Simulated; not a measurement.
Results at the PBE0-D4/def2-TZVP geometry: HOMO energy (B3LYP/def2-TZVPP) -8.72 eV; LUMO energy (ωB97M-V/def2-TZVPP) -0.52 eV; LUMO energy (B3LYP/def2-TZVPP) -2.73 eV.

Each molecule was computed in one conformer, which needn't be the lowest.

Task: Which molecule gave them?
A. `FB(F)Br`
B. `CB[Si](F)(F)F`
C. `COB(O)S`
D. `CCN(C)BCl`

Result: B. The others give `COB(O)S`: -7.29, 2.17, 0.36; `FB(F)Br`: -8.80, 1.72, -0.65; `CCN(C)BCl`: -7.16, 2.05, 0.00.

B3LYP here is the variant with VWN-RPA as its local correlation; programs differ in this.

Wall-clock times of runs on species here: PBE0-D4/def2-TZVP vibrational analysis (2 runs), 24 s to 2.2 min each. They ran on 4 threads of Arm Neoverse N1 (where recorded). Some shared hosts; development build.
